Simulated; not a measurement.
The selenium ion Se2+, configuration [Ar] 3d10 4s2 4p2 (the NIST ground configuration). All-electron calculation, scalar-relativistic Kohn-Sham, PBE, spin-polarised, spherical densities, finite nucleus; open shells are filled with parallel spins first; Fermi nuclear charge, rms radius 4.14 fm. Program: a radial shooting solver on a logarithmic mesh with Libxc functionals.

Normalised radial functions P(r) = r R(r), r in bohr:

```
   r/bohr * 3p up, o 4s up, + 4p down (the largest magnitude, 1.4, reaches the edge; | marks zero, & curves that meet)
 0.002273                             &o
 0.002625                             &o
 0.003031                             &o
 0.003501                             &o
 0.004043                             &o
 0.004669                             &o
 0.005393                             & o
 0.006228                             & o
 0.007192                             & o
 0.008306                             +*o
 0.009593                             +*o
  0.01108                             +*o
  0.01279                             +* o
  0.01478                             + *o
  0.01707                             |+*o
  0.01971                             |+*o
  0.02276                             |+ &
  0.02629                             |+ o*
  0.03036                             |+ o *
  0.03506                             | &   *
  0.04049                             | &    *
  0.04676                             |o +     *
    0.054                             o  +      *
  0.06237                            o|  +       *
  0.07203                           o |   +        *
  0.08318                          o  |   +         *
  0.09607                         o   |   +          *
   0.1109                        o    |   +         *
   0.1281                        o    |   +        *
    0.148                        o    |  +       *
   0.1709                         o   | +     *
   0.1974                           o |+ *
   0.2279                          * +o
   0.2632                    *     +  | o
    0.304              *         +    |    o
   0.3511        *              +     |      o
   0.4055    *                 +      |       o
   0.4683  *                   +      |       o
   0.5408  *                    +     |     o
   0.6245    *                     +  |  o
   0.7213        *                   o+
    0.833            *          o     |  +
    0.962                 * o         |      +
    1.111               o     *       |         +
    1.283             o          *    |            +
    1.482            o             *  |              +
    1.711             o              *|              +
    1.976               o            *|             +
    2.283                  o          *            +
    2.636                     o       *         +
    3.044                        o    *       +
    3.516                          o  *    +
     4.06                            o*  +
    4.689                            o* +
    5.416                             &+
    6.254                             &
    7.223                             &
    8.342                             &
    9.634                             &
    11.13                             &
    12.85                             &
```

3p up: eigenvalue -175.69 eV, 1 radial node at r = 0.214 bohr, <r> = 0.589 bohr, 90 % of the charge inside 0.902 bohr. 4s up: eigenvalue -38.535 eV, 3 radial nodes at r = 0.0565, 0.232, 0.700 bohr, <r> = 1.69 bohr, 90 % of the charge inside 2.48 bohr. 4p down (empty): eigenvalue -24.122 eV, 2 radial nodes at r = 0.208, 0.733 bohr, <r> = 2.00 bohr, 90 % of the charge inside 3.00 bohr.

Timing: the calculation behind this took 0.2 s (wall time) on one thread (processor not recorded).
